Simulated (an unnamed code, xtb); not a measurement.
One start relaxed at several levels (xtb for GFN2-xTB, else the unnamed code in def2-TZVP; correlated levels with the program's default frozen cores; the unnamed code runs unrestricted): BH3N (intended: SMILES B[NH]), every atom displaced at random, sigma 0.40 A.

```xyz
5

B     -0.2620     0.5267    -0.1383
N      0.4183     0.9524    -0.8129
H      1.1099    -1.6846     0.6642
H     -0.9173    -0.7226     1.1011
H     -0.3490     0.9281    -0.8141
```
Charge 0, spin multiplicity 2.

Bonds are judged by distance (1.2 times the sum of covalent radii, 1.32 for bridging hydrogen, 1.5 where pieces are held stiffly; atoms across a flat four-ring of two O, N, S or halogen bridges, and doubly bridged s-block atoms, are not joined).

The multiplicity alone is fixed; the levels may sit in different spatial states.

```csv
level,first stationary point,lowering from it (kcal/mol),final structure,point group,B–N bonds (Å),B–H bonds (Å),N–H bonds (Å),lowest mode (cm⁻¹),"rough cost (core-s, shared machine)"
GFN2-xTB,minimum,0.0,same bonds,Cs,1.305,1.178 to 1.187,0.995,410,-
HF,very flat minimum (lowest mode 5 cm⁻¹; its symmetry is not resolved),0.0,separated BH2N + H (closest contact H···H 4.7 Å),Cs,1.219,1.165,0.978,5,20
MP2,very flat minimum (lowest mode 5i cm⁻¹; its symmetry is not resolved),0.0,separated BH2N + H (closest contact H···H 4.0 Å),Cs,1.243,1.169,0.994,5i,50
CCSD(T),very flat minimum (lowest mode 3i cm⁻¹; its symmetry is not resolved),0.0,[?],Cs,[?],[?],0.994,3i,800
```

**Question.** Estimate the withheld CCSD(T) entries.

**Answer.** 
- CCSD(T), final structure: separated BH2N + H (closest contact H···H 3.9 Å)
- CCSD(T), B–N bonds (Å): 1.242
- CCSD(T), B–H bonds (Å): 1.173

GFN2-xTB: This xTB method has no spin polarisation; the multiplicity only sets the occupations.
HF: Another start of this set ends 36.6 kcal/mol lower at this level ([BH]N; Cs).
HF: At the end point <S²> = 0.75.
HF, MP2, CCSD(T): Which piece holds the spin is not read from the run.
HF, MP2, CCSD(T): Distances between the pieces and their soft modes are only loosely converged.
MP2: Another start of this set ends 29.4 kcal/mol lower at this level ([BH]N; Cs).
MP2, CCSD(T): At the end point <S²> of the reference = 0.75.
CCSD(T): Another start of this set ends 33.3 kcal/mol lower at this level ([BH]N; Cs).
